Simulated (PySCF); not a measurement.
PySCF input:

```python
from pyscf import gto, scf, dft

mol = gto.M(
    atom='''
    Br   -0.00000000   -0.00000000   -1.72518901
    H     0.00000000    0.00000000    0.00000000
    Br    0.00000000    0.00000000    1.72518901
    ''',
    basis='def2-tzvpd',
    charge=-1,
    spin=2,
    symmetry='D2h',
    verbose=4,
)

mf = dft.UKS(mol, xc='m062x').density_fit(auxbasis='def2-universal-jkfit')
mf.grids.level = 4
mf.conv_tol = 1e-9
mf.max_cycle = 100
mf.max_memory = 1500
mf.kernel()
if not mf.converged:
    mf = mf.newton()
    mf.kernel(mf.make_rdm1())
mf.analyze()
```

Which total energy does the run end on?

-5148.8909 Eh (M06-2X/def2-TZVPD).

This state (charge -1, triplet) is run at the relaxed geometry of the species with charge -1 and multiplicity 1, and is a spin state other than that species' own. Its highest occupied orbital lies above zero (+0.060 Eh), so that electron is probably unbound and held only by the finite basis.
